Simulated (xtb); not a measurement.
Here is a job for xtb.
```
$ xtb mol.xyz --gfn 2 --chrg 0 --uhf 0 --json

# file mol.xyz
9

O      1.28650000    -0.33030000    -0.98130000
S      0.68400000     0.44560000     0.25820000
O      1.16040000    -0.15310000     1.45510000
O      0.77870000     1.83740000     0.04040000
C     -1.09730000    -0.06040000     0.03250000
F     -1.85290000     0.41370000     1.00630000
F     -1.55100000     0.37380000    -1.12970000
F     -1.14950000    -1.38820000     0.04620000
H      1.74110000    -1.13850000    -0.72760000
```

Task: What is the computed HOMO-LUMO gap (xtb with GFN2-xTB)?

Result: 7.58 eV

Task: What is the computed total energy (GFN2-xTB)?

Result: -64.552165 Ry

Task: Give the partial charges in atom order at the level GFN2-xTB.

Result: O1 -0.51, S2 1.35, O3 -0.56, O4 -0.53, C5 0.37, F6 -0.16, F7 -0.16, F8 -0.17, H9 0.38

Task: What is the computed dipole moment (GFN2-xTB)?

Result: 3.18 D
